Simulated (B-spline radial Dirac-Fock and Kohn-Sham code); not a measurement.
**Magnetic form factor of the 4f shell of Md⁴²⁺**

System: the Md⁴²⁺ ion, [Kr] 4d10 4f13.

The computed values come from an atomic code on a B-spline grid: Dirac-Fock densities. ⟨j_K⟩ is the integral of the 4f radial density with the spherical Bessel function j_K(4πsr), s = sin θ/λ.

Hund's rules give S = 1/2, L = 3, J = 7/2 for 4f13, so g = 1.143, and the dipole approximation is F = ⟨j0⟩ + C₂⟨j2⟩ with C₂ = (2 − g)/g = 0.750.

| s (Å⁻¹) | ⟨j0⟩ | ⟨j2⟩ | ⟨j4⟩ | ⟨j6⟩ | F (dipole) |
| --- | --- | --- | --- | --- | --- |
| 0 | 1.0000 | 0.0000 | 0.0000 | 0.0000 | 1.0000 |
| 0.05 | 0.9983 | 0.0007 | 0.0000 | 0.0000 | 0.9988 |
| 0.1 | 0.9932 | 0.0027 | 0.0000 | 0.0000 | 0.9953 |
| 0.15 | 0.9848 | 0.0060 | 0.0000 | 0.0000 | 0.9894 |
| 0.2 | 0.9732 | 0.0107 | 0.0000 | 0.0000 | 0.9812 |
| 0.25 | 0.9584 | 0.0165 | 0.0001 | 0.0000 | 0.9708 |
| 0.3 | 0.9407 | 0.0234 | 0.0002 | 0.0000 | 0.9583 |
| 0.35 | 0.9201 | 0.0314 | 0.0004 | 0.0000 | 0.9437 |
| 0.4 | 0.8969 | 0.0403 | 0.0007 | 0.0000 | 0.9272 |
| 0.45 | 0.8714 | 0.0500 | 0.0011 | 0.0000 | 0.9088 |
| 0.5 | 0.8436 | 0.0604 | 0.0016 | 0.0000 | 0.8889 |
| 0.6 | 0.7825 | 0.0826 | 0.0032 | 0.0001 | 0.8445 |
| 0.7 | 0.7157 | 0.1059 | 0.0055 | 0.0002 | 0.7952 |
| 0.8 | 0.6454 | 0.1292 | 0.0088 | 0.0004 | 0.7423 |
| 0.9 | 0.5736 | 0.1515 | 0.0132 | 0.0007 | 0.6872 |
| 1 | 0.5020 | 0.1719 | 0.0186 | 0.0013 | 0.6310 |
| 1.1 | 0.4324 | 0.1898 | 0.0249 | 0.0021 | 0.5748 |
| 1.2 | 0.3662 | 0.2045 | 0.0322 | 0.0031 | 0.5196 |
| 1.4 | 0.2477 | 0.2236 | 0.0485 | 0.0064 | 0.4154 |
| 1.6 | 0.1514 | 0.2288 | 0.0659 | 0.0114 | 0.3230 |

Radial moments of the shell: ⟨r²⟩ = 0.09210, ⟨r⁴⟩ = 0.01381, ⟨r⁶⟩ = 0.003079 in powers of bohr.
